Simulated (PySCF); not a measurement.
CH7NOSi3. Atoms are numbered in the order given.

```xyz
13

O      2.8644     0.4398     0.6011
Si     1.5052    -0.5115     0.4555
N     -0.0387     0.1915     1.0919
C     -0.8399     0.1158     0.0651
Si    -2.6901     0.5385     0.2224
Si     0.2225    -0.3980    -1.4881
H      3.4025     0.3231     1.3972
H      1.7320    -1.8229     1.1285
H     -3.4767    -0.6723    -0.1503
H     -3.0351     0.9682     1.6016
H     -3.0222     1.6156    -0.7533
H     -0.2030    -1.5455    -2.3454
H      0.4705     0.7740    -2.3769
```

Geometry: TPSSh-D3(BJ)/def2-SVP. The structure was generated by enumeration; whether it is a known compound was not checked. Other conformers were not sampled.

The numbers are results of PBE/def2-TZVP run with PySCF, not measurements.

ESP charges are fitted to the potential on shells at 1.4 to 2.0 van der Waals radii. Atomic charges (e):

```json
[
 {"atom": "O1", "Löwdin": "-0.11", "meta-Löwdin": "-0.71", "IAO": "-0.76", "Mulliken": "-0.47", "ESP fit": "-0.61"},
 {"atom": "Si2", "Löwdin": "0.05", "meta-Löwdin": "0.82", "IAO": "0.94", "Mulliken": "0.40", "ESP fit": "0.62"},
 {"atom": "N3", "Löwdin": "0.02", "meta-Löwdin": "-0.43", "IAO": "-0.51", "Mulliken": "-0.23", "ESP fit": "-0.53"},
 {"atom": "C4", "Löwdin": "-0.45", "meta-Löwdin": "-0.22", "IAO": "-0.29", "Mulliken": "0.00", "ESP fit": "0.35"},
 {"atom": "Si5", "Löwdin": "0.26", "meta-Löwdin": "0.41", "IAO": "0.54", "Mulliken": "0.12", "ESP fit": "?"},
 {"atom": "Si6", "Löwdin": "0.21", "meta-Löwdin": "0.21", "IAO": "0.31", "Mulliken": "-0.03", "ESP fit": "?"},
 {"atom": "H7", "Löwdin": "0.18", "meta-Löwdin": "0.35", "IAO": "0.37", "Mulliken": "0.31", "ESP fit": "?"},
 {"atom": "H8", "Löwdin": "-0.04", "meta-Löwdin": "-0.10", "IAO": "-0.13", "Mulliken": "-0.04", "ESP fit": "?"},
 {"atom": "H9", "Löwdin": "-0.03", "meta-Löwdin": "-0.07", "IAO": "-0.10", "Mulliken": "-0.02", "ESP fit": "-0.05"},
 {"atom": "H10", "Löwdin": "-0.02", "meta-Löwdin": "-0.06", "IAO": "-0.09", "Mulliken": "-0.01", "ESP fit": "-0.03"},
 {"atom": "H11", "Löwdin": "-0.03", "meta-Löwdin": "-0.07", "IAO": "-0.10", "Mulliken": "-0.02", "ESP fit": "-0.04"},
 {"atom": "H12", "Löwdin": "-0.03", "meta-Löwdin": "-0.06", "IAO": "-0.09", "Mulliken": "-0.01", "ESP fit": "?"},
 {"atom": "H13", "Löwdin": "-0.01", "meta-Löwdin": "-0.05", "IAO": "-0.08", "Mulliken": "0.00", "ESP fit": "?"}
]
```

Question: Complete the blanks. (Estimate from the structure and the level; the computed values follow.)

Answer: 
- Si5, ESP fit: 0.11
- Si6, ESP fit: -0.12
- H7, ESP fit: 0.42
- H8, ESP fit: -0.12
- H12, ESP fit: -0.01
- H13, ESP fit: 0.02

Question: Give the Mayer and Wiberg (Löwdin basis) orders of the bonds. (An estimate is asked for; the answer gives what the named calculation found.)

Answer: 
```tsv
bond	Mayer	Wiberg
O1–Si2	1.25	1.72
Si2–N3	0.98	1.17
N3–C4	1.78	2.19
C4–Si5	0.95	1.14
Si2–Si6	0.93	1.03
C4–Si6	0.91	1.06
O1–H7	0.88	1.01
Si2–H8	0.89	0.90
Si5–H9	0.93	0.94
Si5–H10	0.95	0.95
Si5–H11	0.93	0.94
Si6–H12	0.91	0.94
Si6–H13	0.92	0.93
```
